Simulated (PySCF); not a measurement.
Input for PySCF:
```python
from pyscf import gto, scf, cc

mol = gto.M(
    atom='''
C    -0.99710762    1.09020519   -0.35746860
C     0.28008814    1.34121899   -0.24314913
Si    1.12312240   -0.34185969    0.21785217
C    -0.58043733   -1.15517864    0.16515843
C    -1.51151541   -0.23827236   -0.14755384
H     0.77323490    2.28480944   -0.37557366
H     1.72528454   -0.29866333    1.54862895
H     2.03566045   -0.79467200   -0.82984402
H    -0.83608835   -2.18811366    0.34720666
H    -2.56797174   -0.44516387   -0.24226949
''',
    basis='sto-3g',
    spin=1,
    verbose=4,
)

mf = scf.UHF(mol)
mf.kernel()

mycc = cc.CCSD(mf)
mycc.kernel()
et = mycc.ccsd_t()
print('E(CCSD(T)) = %.10f' % (mycc.e_tot + et))
```

Task: What does this run give for the SCF-reference Mulliken (on the basis functions themselves) charges in atom order, total energy, MP2 correlation energy, nuclear repulsion energy?

Result: 
- SCF-reference Mulliken (on the basis functions themselves) charges in atom order = C1 0.00, C2 -0.28, Si3 0.74, C4 -0.24, C5 -0.08, H6 0.05, H7 -0.15, H8 -0.15, H9 0.05, H10 0.06
- total energy = -438.3447 Eh
- MP2 correlation energy = -0.2459 Eh
- nuclear repulsion energy = 191.7179 Eh

These values belong to the state on which the SCF converged, which isn't shown to be the lowest.
